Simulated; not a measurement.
```yaml
crystal:
  periodic: [false, false, false]
  atoms:
    - {symbol: C, position_ang: [0.282630, 0.768247, -0.941502]}
    - {symbol: N, position_ang: [0.452160, -0.346111, -0.035591]}
    - {symbol: Si, position_ang: [-0.267249, -0.518705, 1.502021]}
    - {symbol: Cl, position_ang: [-2.323610, -0.300486, 1.329499]}
    - {symbol: H, position_ang: [0.165295, 0.418779, -1.971296]}
    - {symbol: H, position_ang: [-0.624330, 1.316004, -0.679636]}
    - {symbol: H, position_ang: [1.122130, 1.471575, -0.909109]}
    - {symbol: H, position_ang: [1.237565, -0.942101, -0.248164]}
    - {symbol: H, position_ang: [0.043908, -1.913402, 1.936680]}
basis:
  gaussian: {orbitals: def2-TZVPD, fitting: {mean_field: cc-pVTZ-jkfit}, final_grid: {core_spheres: 20, valence_spheres: 16, degree: 47}, nuclear_model: gaussian}
magnetization: {spin_polarized: true, initial_magnetization: 1}
hamiltonian: {xc: {name: HF}}
correlation: {active_space: {window: {electrons: 2, orbitals: 1}}}
accuracy: high
output: {forces: true}
```

```sh
$ dft run in.yaml --threads 4 --pin off --events-out ev --progress --plain --max-ram 10444MiB
```

Question: How does the program answer? (An estimate is asked.)

Answer: Computed: The input was rejected before any iteration.
```
Error: invalid value for `correlation.active_space`: it starts from restricted Hartree–Fock orbitals; set hamiltonian.xc: hf without magnetization.spin_polarized
```
